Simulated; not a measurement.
Consider the substitution at a C–Ge bond: `C[CH2][Ge][CH2]C` + HI → `CCI` + `C[CH2][GeH]`.

Computed with an electronic-structure code on PBE0-D4/def2-TZVP structures; ΔE is electronic, products minus reactants. CCSD(T)/CBS adds triple-zeta CCSD(T) − MP2 to the extrapolated MP2 energy (def2 sets, frozen cores). Functionals use def2-TZVPP. def2 core potentials past Kr. For Ge, I outer-core shells are correlated without core-valence functions, which leaves a few kJ/mol of doubt a bond. Scalar relativity is left out up to krypton. Each species was taken in one conformer, which may not be the lowest.

Problem. Is it downhill or uphill in electronic energy at CCSD(T)/CBS, and by how much? (Estimate.)

Solution. Computed: Uphill: ΔE = +21.9 kJ/mol.

Problem. What do these levels give: BHLYP-D4, ωB97X-V, PBE-QIDH, SCS-MP2/def2-TZVPP, CCSD(T)/def2-TZVPP, CCSD/CBS(def2)? (An estimate is asked.)

Solution. Computed: BHLYP-D4 20.3, ωB97X-V 22.4, PBE-QIDH 23.0, SCS-MP2/def2-TZVPP 21.9, CCSD(T)/def2-TZVPP 26.2, CCSD/CBS(def2) 20.9 kJ/mol.

Problem. What do rigid-rotor, harmonic-oscillator terms from PBE0-D4/def2-TZVP frequencies (298.15 K, 1 bar) make of the CCSD(T)/CBS value? (Best estimate.)

Solution. The calculation gave: ΔZPE = +4.1 kJ/mol, ΔH = +23.0 kJ/mol, ΔS = 16 J/(mol·K), ΔG = +18.3 kJ/mol. Modes under 50 cm⁻¹ make the entropy rough.

Largest T1 diagnostic among the species: 0.011.

In def2-TZVPP, CCSD(T) changes the Hartree–Fock value by +18.4 kJ/mol (the triples alone add +1.0 kJ/mol) and MP2 changes it by +19.2 kJ/mol. Leaving LDA and LC-ωPBE aside and taking each functional with its dispersion term where it has one, the values, not all of them listed here, spread over 5.8 kJ/mol, from B97M-V to ωB97M-V. LDA lies +12.3 kJ/mol from PBE without D4. From BLYP to BHLYP (50 % exact exchange), in def2-TZVPP and without D4, ΔE moves by +4.0 kJ/mol.

Wall-clock times of runs on species here (2 to 15 atoms): PBE0-D4/def2-TZVPP single point (4 runs), 0.35 to 20 s each on 2 to 4 threads, plus one NVIDIA H100 GPU for one of the runs; PBE0-D4/def2-TZVP vibrational analysis (4 runs), 3.6 s to 3.3 min each on 2 to 4 threads, plus one NVIDIA H100 GPU for one of the runs. They ran on various AMD EPYC and Arm Neoverse processors (where recorded). Some hosts and some GPUs were shared, and the program was a development build.
